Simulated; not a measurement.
Trial structure: AsH5, start shape: square pyramidal.

```xyz
6

As     0.0000     0.0000    -0.0414
H      0.0000     0.0000     1.4326
H      1.4417     0.0000    -0.3478
H      0.0000     1.4417    -0.3478
H     -1.4417     0.0000    -0.3478
H      0.0000    -1.4417    -0.3478
```
Charge 0, spin multiplicity 1.

The numbers are results of frozen-core CCSD(T)/def2-TZVP, restricted as run, not measurements.

After 5 energy evaluations the energy has fallen by 36.54 kJ/mol and the intended bonds are there, in a shape that is square pyramidal. The end point (C4v): first-order saddle, 301i cm⁻¹. The lowest imaginary mode moves mainly H4, H3, H6, H5. The symmetry of the start probably held the run here.
Followed downhill from there, the structure relaxes by a further 7.22 kJ/mol and now the bonds are those of the previous point, in a shape that is trigonal bipyramidal (now against before: As–H 1.53/1.59 against 1.50/1.57 Å; sorted bond angles differing by up to 39°). The end point (D3h): minimum.

Final distances As1–H2 1.526 Å, As1–H3 1.527 Å, As1–H4 1.594 Å, As1–H5 1.527 Å, As1–H6 1.594 Å; angles at As1 90, 90, 90, 90, 90, 90, 120, 120, 120, 180°.

Bonds are judged by distance (1.2 times the sum of covalent radii, 1.32 for bridging hydrogen, 1.5 where pieces are held stiffly; atoms across a flat four-ring of two O, N, S or halogen bridges, and doubly bridged s-block atoms, are not joined).
